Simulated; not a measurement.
Problem. The mean radii <r> (bohr) of the occupied orbitals of an atom or ion are listed with their occupations. Method: scalar-relativistic Kohn-Sham, SCAN, spin-polarised, spherical densities, finite nucleus; meta-GGA in the generalised Kohn-Sham scheme; Fermi nuclear charge, rms radius of each element as measured or else 0.836 A^(1/3) + 0.57 fm; computed with a radial shooting solver on a logarithmic mesh with Libxc functionals.

| orbital | occ. | <r> |
|---|---|---|
| 1s | 2 | 0.01181 |
| 2s | 2 | 0.04948 |
| 2p | 6 | 0.04750 |
| 3s | 2 | 0.1280 |
| 3p | 6 | 0.1345 |
| 3d | 10 | 0.1231 |
| 4s | 2 | 0.2741 |
| 4p | 6 | 0.2990 |
| 4d | 10 | 0.3085 |
| 4f | 14 | 0.2967 |
| 5s | 2 | 0.5453 |
| 5p | 6 | 0.6067 |
| 5d | 10 | 0.6673 |

Name the element and its charge. Open shells, if any, are filled with parallel spins first.

Solution. Z = 101, mendelevium, charge +23: Md23+ in [Xe] 4f14 5d10. The 1s radius gives Z: for a bare nucleus <r> = (2 gamma + 1)/(2Z) with gamma = sqrt(1 - (Z/c)^2), 0.01164 bohr for Z = 101, and screening makes it slightly larger (0.01181 here). The occupations add up to 78, and the charge is Z minus that.

Time and hardware: the run behind this took 0.27 s on one thread (processor not recorded).
